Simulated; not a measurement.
Which isomer of C2H5ClOSi gives these data?

These gas-phase data were calculated for one isomer of C2H5ClOSi at PBE-D3(BJ)/def2-SVP (harmonic, unscaled wavenumbers; equilibrium rotational constants with average atomic masses):

```
rotational constants            : 7.083, 2.008, 1.867 GHz
all wavenumbers above 1500 cm⁻¹ : 3098, 3028, 3022, 2968, 2194
```

Candidates:

(1) `Cl[Si@@H]1CCO1`, a singlet
(2) `C=C(Cl)O[SiH3]`, a singlet

Question: Assign the data to one candidate and say why.

Answer: Candidate (1). 1 mode lies between 2000 and 2380 cm⁻¹, one for each Si–H bond, while (2) has 3.

The same quantities for all candidates:

```tsv
	rotational constants (GHz)	wavenumbers above 1500 cm⁻¹	E above the lowest, PBE-D3(BJ)/def2-SVP (kcal/mol)
(1)	7.083, 2.008, 1.867	3098, 3028, 3022, 2968, 2194	0.0
(2)	4.807, 2.277, 1.575	3237, 3120, 2217, 2197, 2186, 1675	40.6
```

Harmonic stretches to hydrogen usually lie a few per cent above observed fundamentals. Each candidate is one conformer. Programs: an electronic-structure code.

Run times: 4 timed runs behind this (inputs of 10 atoms) needed 13 to 67 s of wall time each, on 2 threads of Arm Neoverse V1. The hosts were shared, so the times are rough. The program was a development build.
